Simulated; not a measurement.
All-electron atom: the thorium ion Th39+ in [Kr] 4d10 4f5.

Calculated with a radial shooting solver on a logarithmic mesh with Libxc functionals: scalar-relativistic Kohn-Sham, r2SCAN, spin-polarised, spherical densities, finite nucleus; open shells are filled with parallel spins first (spin-orbit coupling, left out, can overturn this in heavy ions); meta-GGA in the generalised Kohn-Sham scheme; Fermi nuclear charge, rms radius 5.7848 fm.

Energy parts (eV):
total: -695575.99
kinetic: 813617.89
electron-nucleus: -1674407.75
Hartree: 175878.67
exchange-correlation: -10664.80

Orbitals (lengths in bohr, moments of r in powers of bohr; <r^-3> diverges for s and p1/2; r(90%) holds 90 % of the orbital's charge):
orbital  occ.  eigenvalue (eV)  <1/r>  <r^-3>  r(90%)
1s up       1        -111576.1  117.9       -  0.0261
1s down     1        -111576.2  117.9       -  0.0261
2s up       1        -21976.01  27.80       -  0.0924
2s down     1        -21975.85  27.80       -  0.0924
2p up       3        -18649.00  23.49   43310  0.0897
2p down     3        -18648.79  23.49   43310  0.0897
3s up       1        -6656.041  10.32       -   0.223
3s down     1        -6645.536  10.33       -   0.223
3p up       3        -5721.255  9.096   10540   0.233
3p down     3        -5710.246  9.110   10570   0.232
3d up       5        -4884.780  8.447    1190   0.218
3d down     5        -4876.347  8.460    1194   0.218
4s up       1        -2697.736  4.700       -   0.452
4s down     1        -2683.712  4.684       -   0.453
4p up       3        -2372.440  4.224    3108   0.482
4p down     3        -2359.489  4.209    3082   0.483
4d up       5        -2044.484  3.894   336.2   0.497
4d down     5        -2031.196  3.878   332.9   0.498
4f up       5        -1718.404  3.624   80.73   0.479
4f down     0        -1702.269  3.614   80.35   0.482

The highest occupied level is 4f up at -1718.4 eV. Summed over all electrons, <r^2> = 3.392 bohr^2, which gives a Langevin (diamagnetic) susceptibility term of -2.69 x 10^-6 cm^3/mol. The spin density at the nucleus is -65.0 e/bohr^3 (1s 0.2, 2s -15.3, 3s -240.3, 4s 190.3). The electron density at the nucleus is 5.719e+06 e/bohr^3 (large components only). For comparison, the ionisation energy in NIST's Atomic Spectra Database is 1760 eV (theoretical). In exact Kohn-Sham theory the highest level is minus the ionisation energy, but local and semilocal functionals leave it too shallow, through self-interaction and a potential that decays too fast; potentials with the right tail come closer. Spin moment in Bohr magnetons: 5.

The run behind this took 0.12 s of wall time on one thread (processor not recorded).
